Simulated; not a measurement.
Reaction (stannylene formation by 1,1-elimination): `C[CH2][Sn]([CH2]C)([CH2]C)[O]C` → `C[CH2][Sn][CH2]C` + `CCOC`

Computed with an electronic-structure code on PBE0-D4/def2-TZVP structures; ΔE is electronic, products minus reactants. CCSD(T)/CBS adds triple-zeta CCSD(T) − MP2 to the extrapolated MP2 energy (def2 sets, frozen cores). Functionals use def2-TZVPP. B3LYP here is the variant with VWN-RPA as its local correlation; programs differ in this. HSE06 is defined as in plane-wave codes. def2 core potentials past Kr. For Sn outer-core shells are correlated without core-valence functions, which leaves a few kJ/mol of doubt a bond. One conformer a species, not always the lowest.

`C[CH2][Sn]([CH2]C)([CH2]C)[O]C`:

```xyz
27

C     0.393    0.746    2.999
C    -0.700    0.752    1.939
Sn   -0.007    0.010    0.040
C     1.685    1.041   -0.779
C     2.225    0.356   -2.028
C    -1.583   -0.284   -1.400
C    -2.116    1.023   -1.972
O     0.783   -1.774    0.424
C    -0.011   -2.776    0.988
H     1.221    1.406    2.727
H     0.812   -0.254    3.136
H     0.016    1.082    3.969
H    -1.099    1.760    1.787
H    -1.545    0.127    2.241
H     2.444    1.076    0.007
H     1.396    2.075   -0.986
H     2.504   -0.680   -1.822
H     3.112    0.868   -2.415
H     1.484    0.339   -2.832
H    -1.176   -0.922   -2.189
H    -2.380   -0.853   -0.915
H    -2.906    0.850   -2.709
H    -2.539    1.665   -1.194
H    -1.331    1.597   -2.472
H    -0.854   -3.068    0.343
H     0.602   -3.670    1.146
H    -0.429   -2.491    1.966
```

`C[CH2][Sn][CH2]C`:

Cartesian coordinates in Å:
```
C 1.129 0.842 1.352
C 0.378 1.640 0.291
Sn 0.639 0.850 -1.750
C -0.063 -1.180 -1.250
C -1.405 -1.232 -0.530
H 2.207 0.822 1.161
H 0.997 1.264 2.354
H 0.791 -0.197 1.393
H 0.694 2.686 0.297
H -0.698 1.639 0.502
H -0.095 -1.763 -2.175
H 0.722 -1.631 -0.630
H -2.206 -0.785 -1.126
H -1.714 -2.260 -0.311
H -1.376 -0.696 0.422
```

`CCOC`:

```xyz
12

C    -1.563    0.238    0.850
C    -0.409    0.347   -0.112
O     0.582   -0.578    0.259
C     1.693   -0.539   -0.590
H    -1.234    0.452    1.869
H    -1.985   -0.768    0.831
H    -2.349    0.948    0.584
H     0.009    1.366   -0.104
H    -0.743    0.145   -1.142
H     2.408   -1.281   -0.235
H     1.417   -0.779   -1.627
H     2.174    0.449   -0.583
```

**Question.** Is it downhill or uphill in electronic energy at CCSD(T)/CBS, and by how much? (An estimate is asked.)

**Answer.** Computed: Uphill: ΔE = +160.9 kJ/mol.

**Question.** What do these levels give: revPBE-D4, r2SCAN-D4, B3LYP-D4, r2SCANh-D4, PBE, HSE06, BHLYP, CAM-B3LYP, SCS-MP2/def2-TZVPP, MP2/def2-QZVPP, HF/CBS(def2), CCSD/CBS(def2)? (Best estimate.)

**Answer.** The calculation gave: revPBE-D4 124.2, r2SCAN-D4 145.4, B3LYP-D4 124.6, r2SCANh-D4 145.5, PBE 118.4, HSE06 126.7, BHLYP 115.2, CAM-B3LYP 120.8, SCS-MP2/def2-TZVPP 146.5, MP2/def2-QZVPP 166.2, HF/CBS(def2) 108.3, CCSD/CBS(def2) 153.5 kJ/mol.

Largest T1 diagnostic among the species: 0.012.

In def2-TZVPP, CCSD(T) changes the Hartree–Fock value by +43.3 kJ/mol (the triples alone add +7.4 kJ/mol) and MP2 changes it by +52.7 kJ/mol. At CCSD(T), def2-SVP lies −34.5 kJ/mol from the extrapolated value and def2-TZVPP −9.7 kJ/mol. From PBE to PBE0 (25 % exact exchange), in def2-TZVPP and without D4, ΔE moves by +8.7 kJ/mol.

Wall times of runs on species here (12 to 27 atoms): PBE0-D4/def2-TZVPP single point (3 runs), 2.1 to 4.3 s each on 2 to 6 threads, plus one NVIDIA H100 GPU for 2 of the runs; revPBE-D4/def2-TZVPP single point (3 runs), 2.3 to 3.7 s each on 2 to 6 threads, plus one NVIDIA H100 GPU for 2 of the runs; PBE-D4/def2-TZVPP single point (3 runs), 2.4 to 6 s each on 2 to 6 threads, plus one NVIDIA H100 GPU for 2 of the runs; r2SCANh-D4/def2-TZVPP single point (3 runs), 2.4 to 8.5 s each on 2 to 6 threads, plus one NVIDIA H100 GPU for 2 of the runs; PBE0-D4/def2-TZVP relaxation (3 runs), 12 to 31 s each on 2 to 6 threads, plus one NVIDIA H100 GPU for 2 of the runs; PBE0-D4/def2-TZVP vibrational analysis, 5.2 min on 2 threads. The processor was AMD EPYC 7R13 (where recorded). Some hosts and some GPUs were shared, and the program was a development build.
